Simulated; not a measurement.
Question: All-electron atom: Hs4.5+ in [Rn] 5f14 7s(up 0.5, down 0.5) 6d(up 1.5, down 1) (fractional occupations, a model configuration). All-electron calculation, scalar-relativistic Kohn-Sham, r2SCAN, spin-polarised, spherical densities, finite nucleus; meta-GGA in the generalised Kohn-Sham scheme; Fermi nuclear charge, rms radius 5.97 fm (estimated from 0.836 A^(1/3) + 0.57 fm). Program: a radial shooting solver on a logarithmic mesh with Libxc functionals. Some entries of the table are withheld. Estimate them.

orbital  occ.  eigenvalue (hartree)  <r^2> (bohr^2)  r(max) (bohr)
1s down     1             -6407.419       0.0001598       0.005801
1s up       1             -6407.419       0.0001598       0.005801
2s up       1             -1284.366        0.002333        0.03681
2s down     1             -1284.365        0.002333        0.03681
2p up       3             -989.9103        0.002341        0.03346
2p down     3             -989.9093        0.002341        0.03346
3s up       1             -342.6226         0.01509         0.1059
3s down     1             -342.6225         0.01509         0.1059
3p up       3             -263.4183         0.01763         0.1132
3p down     3             -263.4182         0.01763         0.1132
3d up       5             -211.3608         0.01499        0.09364
3d down     5             -211.3603         0.01499        0.09364
4s up       1             -97.37699         0.06765         0.2348
4s down     1             -97.37637         0.06765         0.2348
4p up       3             -71.65319         0.08376         0.2595
4p down     3             -71.65278         0.08376         0.2595
4d up       5             -51.73170         0.09044         0.2621
4d down     5             -51.73111         0.09044         0.2621
4f up       7             -32.69702         0.08290         0.2222
4f down     7             -32.69638         0.08290         0.2222
5s up       1             -25.63841          0.2673         0.4718
5s down     1             -25.63635          0.2674         0.4718
5p up       3             -17.24476          0.3528         0.5351
5p down     3             -17.24316          0.3529         0.5351
5d up       5             -10.12047          0.4597         0.5902
5d down     5             -10.11920          0.4596         0.5902
6s up       1              -5.84621           1.167         0.9545
6s down     1              -5.83956           1.163         0.9540
6p up       3              -3.67293           1.787          1.153
6p down     3              -3.65789           1.781          1.152
5f up       7              -3.55322          0.7418         0.6681
5f down     7              -3.55017          0.7399         0.6680
6d up     1.5              -1.92315             (1)          1.485
6d down     1              -1.90343             (2)          1.483
7s up     0.5              -1.79636           5.505          2.088
7s down   0.5              -1.78139           5.553          2.094

Answer: 
(1) 6d up <r^2> (bohr^2): 3.255
(2) 6d down <r^2> (bohr^2): 3.266

The run behind this took 0.31 s of wall time on one thread (processor not recorded).
